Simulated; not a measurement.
Coupled-cluster run, `[SiH3]C1=CN1[SiH3]`.

```yaml
crystal:
  periodic: [false, false, false]
  atoms:
    - {symbol: Si, position_ang: [-2.130845, 0.149840, 0.483438]}
    - {symbol: C, position_ang: [-0.357701, -0.095767, 0.825479]}
    - {symbol: C, position_ang: [0.787956, -0.218283, 1.388538]}
    - {symbol: N, position_ang: [0.880833, -0.840505, 0.113568]}
    - {symbol: Si, position_ang: [1.648733, -0.058107, -1.247916]}
    - {symbol: H, position_ang: [-2.777782, -1.164354, 0.238660]}
    - {symbol: H, position_ang: [-2.740035, 0.820287, 1.658354]}
    - {symbol: H, position_ang: [-2.285860, 0.994955, -0.727325]}
    - {symbol: H, position_ang: [1.435703, -0.080771, 2.239919]}
    - {symbol: H, position_ang: [1.032309, -0.592356, -2.487619]}
    - {symbol: H, position_ang: [1.486827, 1.427711, -1.220335]}
    - {symbol: H, position_ang: [3.097059, -0.397850, -1.230559]}
basis:
  gaussian: {orbitals: def2-TZVPP}
correlation: {method: ccsd_t}
```

```sh
$ dft run in.yaml --threads 4 --pin off --events-out ev --progress --plain --max-ram 10444MiB
```

Log, shortened:

```
Functional definition: HF
1595 factors; integrals over basis functions are off by at most 9.3e-4 eV
mean field evaluation 1: about -19372.3774 eV, gradient 3.4e1 eV
mean field evaluation 2: about -19372.7393 eV, gradient 3.4e1 eV
mean field evaluation 4: about -19376.3764 eV, gradient 5.7e0 eV
mean field evaluation 8: about -19376.4814 eV, gradient 4.2e-1 eV
mean field evaluation 16: about -19376.4826 eV, gradient 1.5e-6 eV
mean field -19376.48256121 eV, -712.0726002728 hartree, gradient 1.5e-6 eV, S^2 0.000000; 0 other end points of the search recorded, 0 dependent functions left out; unrestricted orbitals would lower it
13 core orbitals not correlated: weight in the atoms' cores, before any rotation towards them, 1.000 or more for the frozen orbitals, at most 0.000 for the correlated occupied ones
reference -19376.48256121 eV, -712.0726002728 hartree; 14, 14 occupied and 248, 248 virtual orbitals, 1595 factors
second order -20.95238657 eV of doubles, -0.00000000 eV of singles
cycle   1  -21.38634549 eV  change   -4.3e-1 eV  update   1.2e-1
cycle   2  -22.10443615 eV  change   -7.2e-1 eV  update   3.9e-2
cycle   3  -22.26021794 eV  change   -1.6e-1 eV  update   1.9e-2
cycle   4  -22.25059074 eV  change    9.6e-3 eV  update   5.9e-3
cycle   5  -22.25029655 eV  change    2.9e-4 eV  update   2.7e-3
cycle   6  -22.25138787 eV  change   -1.1e-3 eV  update   8.9e-4
cycle   7  -22.25080977 eV  change    5.8e-4 eV  update   3.6e-4
cycle   8  -22.25084136 eV  change   -3.2e-5 eV  update   1.9e-4
cycle   9  -22.25091304 eV  change   -7.2e-5 eV  update   8.8e-5
cycle  10  -22.25086225 eV  change    5.1e-5 eV  update   4.1e-5
cycle  11  -22.25086816 eV  change   -5.9e-6 eV  update   2.2e-5
perturbative correction -1.04939918 eV, -0.0385647085 hartree
Total energy: -19399.78282855 eV, -712.9288693040 hartree
```

Hardware: 4 threads of an Arm Neoverse V2 on a shared host. Wall time 2.9 min, peak host memory 7.1 GiB.

Correlation energy per correlated electron: -0.832 eV. T1 diagnostic: 0.0138.
